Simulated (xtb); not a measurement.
xtb input (GFN1-xTB):

```bash
xtb mol.xyz --gfn 1 --opt tight --chrg 0 --uhf 1
```
mol.xyz:
```
3

Hf     0.11165211    -0.07611599     0.15421151
O      0.89423775     0.03190528    -1.41192347
F     -1.68809485     0.58056766     0.02135096
```

Output:

```
           -------------------------------------------------
          |                Calculation Setup                |
           -------------------------------------------------

           -------------------------------------------------
          |                 G F N 1 - x T B                 |
           -------------------------------------------------

        Reference                      10.1021/acs.jctc.7b00118
      * Hamiltonian:
        H0-scaling (s, p, d)           1.850000    2.250000    2.000000
        zeta-weighting                 0.000000
      * Dispersion:
        s8                             2.400000
        a1                             0.630000
        a2                             5.000000
        s9                             0.000000
      * Repulsion:
        kExp                           1.500000
        rExp                           1.000000
      * Coulomb:
        alpha                          2.000000
        third order                    atomic
        anisotropic                    false
      * Halogen bond correction:
        rad-scale                      1.300000
        damping                        0.440000

          ...................................................
          :                      SETUP                      :
          :.................................................:
          :  # basis functions                  18          :
          :  # atomic orbitals                  17          :
          :  # shells                            7          :
          :  # electrons                        17          :
          :  # halogen bonds                     0          :
          :  max. iterations                   250          :
          :  Hamiltonian                  GFN1-xTB          :
          :  restarted?                      false          :
          :  GBSA solvation                  false          :
          :  PC potential                    false          :
          :  electronic temp.          300.0000000     K    :
          :  accuracy                    1.0000000          :
          :  -> integral cutoff          0.2500000E+02      :
          :  -> integral neglect         0.1000000E-07      :
          :  -> SCF convergence          0.1000000E-05 Eh   :
          :  -> wf. convergence          0.2000000E-04 e    :
          :  Broyden damping             0.4000000          :
          :  net charge                          0          :
          :  unpaired electrons                  1          :
          ...................................................

 iter      E             dE          RMSdq      gap      omega  full diag
   1    -10.8687030 -0.108687E+02  0.862E+00    0.49       0.0  T
   2    -10.8287926  0.399104E-01  0.781E+00    0.57       1.0  T
   3    -10.9815481 -0.152756E+00  0.393E+00    0.54       1.0  T
   4    -10.9762782  0.526999E-02  0.100E+00    0.53       1.0  T
   5    -10.9822173 -0.593911E-02  0.833E-02    0.54       1.0  T
   6    -10.9822001  0.171236E-04  0.796E-02    0.54       1.0  T
   7    -10.9822243 -0.241595E-04  0.572E-02    0.54       1.0  T
[...]
 SCC (total)                   0 d,  0 h,  0 min,  0.002 sec
 SCC setup                      ...        0 min,  0.000 sec (  2.749%)
 Dispersion                     ...        0 min,  0.000 sec (  0.789%)
 classical contributions        ...        0 min,  0.000 sec (  0.281%)
 integral evaluation            ...        0 min,  0.001 sec ( 38.138%)
 iterations                     ...        0 min,  0.000 sec ( 12.954%)
 molecular gradient             ...        0 min,  0.001 sec ( 40.726%)
 printout                       ...        0 min,  0.000 sec (  3.789%)

         :::::::::::::::::::::::::::::::::::::::::::::::::::::
         ::                     SUMMARY                     ::
         :::::::::::::::::::::::::::::::::::::::::::::::::::::
         :: total energy             -10.955840738810 Eh    ::
         :: gradient norm              0.000023463551 Eh/a0 ::
         :: HOMO-LUMO gap              0.641518522754 eV    ::
         ::.................................................::
         :: SCC energy               -10.991223050512 Eh    ::
         :: -> electrostatic           0.186645294346 Eh    ::
         :: repulsion energy           0.035812728739 Eh    ::
         :: dispersion energy         -0.000430417037 Eh    ::
         :: halogen bond corr.         0.000000000000 Eh    ::
         :: add. restraining           0.000000000000 Eh    ::
         :: total charge              -0.000000000000 e     ::
         :::::::::::::::::::::::::::::::::::::::::::::::::::::

           -------------------------------------------------
          |                Property Printout                |
           -------------------------------------------------

    * Orbital Energies and Occupations

         #    Occupation            Energy/Eh            Energy/eV
      -------------------------------------------------------------
         1        2.0000           -0.8017193             -21.8159
         2        2.0000           -0.6921460             -18.8343
         3        2.0000           -0.5113086             -13.9134
         4        2.0000           -0.5083087             -13.8318
         5        2.0000           -0.5058662             -13.7653
         6        2.0000           -0.4537999             -12.3485
         7        2.0000           -0.4524003             -12.3104
         8        2.0000           -0.4503515             -12.2547
         9        1.0000           -0.3313503              -9.0165 (HOMO)
        10        0.0000           -0.3077749              -8.3750 (LUMO)
        11        0.0000           -0.3072216              -8.3599
        12                         -0.2771936              -7.5428
        13                         -0.2573514              -7.0029
        14                         -0.1845864              -5.0229
        15                         -0.1760943              -4.7918
        16                          0.0400912               1.0909
        17                          0.2377158               6.4686
      -------------------------------------------------------------
                  HL-Gap            0.0235754 Eh            0.6415 eV
             Fermi-level           -0.3553121 Eh           -9.6685 eV

  Mulliken/CM5 charges         n(s)   n(p)   n(d)
     1Hf    1.18072  1.63029   0.829  0.937  1.053
     2O    -0.70212 -0.98031   1.648  5.054  0.000
     3F    -0.47860 -0.64998   1.786  5.693  0.000

Wiberg/Mayer (AO) data.
largest (>0.10) Wiberg bond orders for each atom

 ---------------------------------------------------------------------------
     #   Z sym  total        # sym  WBO       # sym  WBO       # sym  WBO
 ---------------------------------------------------------------------------
     1  72 Hf   2.992 --     2 O    2.097     3 F    0.896
     2   8 O    2.155 --     1 Hf   2.097
     3   9 F    0.954 --     1 Hf   0.896
 ---------------------------------------------------------------------------

Topologies differ in total number of bonds
Writing topology from bond orders to xtbtopo.mol

 dipole moment from electron density (au)
     X       Y       Z
  -0.6424  -0.2815   2.0812  total (Debye):    5.582

           -------------------------------------------------
          |                Geometry Summary                 |
           -------------------------------------------------

      molecular mass/u    :      213.4827868
   center of mass at/Å    :       -0.1182093       0.0800559      -0.1610803
Note: The following floating-point exceptions are signalling: IEEE_DENORMAL
normal termination of xtb
  moments of inertia/u·Å² :        0.9699573E+01   0.1026924E+03   0.1123920E+03
rotational constants/cm⁻¹ :        0.1737977E+01   0.1641566E+00   0.1499897E+00

 * 2 selected distances

     #   Z          #   Z                                           value/Å
     1  72 Hf       2   8 O                                       1.7773769 (min)
     1  72 Hf       3   9 F                                       1.8346717 (max)

 * 2 distinct bonds (by element types)

   Z      Z             #   av. dist./Å        max./Å        min./Å
   8 O   72 Hf          1     1.7773769     1.7773769     1.7773769
   9 F   72 Hf          1     1.8346717     1.8346717     1.8346717

optimized geometry written to: xtbopt.xyz

           -------------------------------------------------
          | TOTAL ENERGY              -10.955840738810 Eh   |
          | GRADIENT NORM               0.000023463551 Eh/α |
          | HOMO-LUMO GAP               0.641518522754 eV   |
           -------------------------------------------------

------------------------------------------------------------------------
------------------------------------------------------------------------
 total:
 SCF:
 ANC optimizer:
```
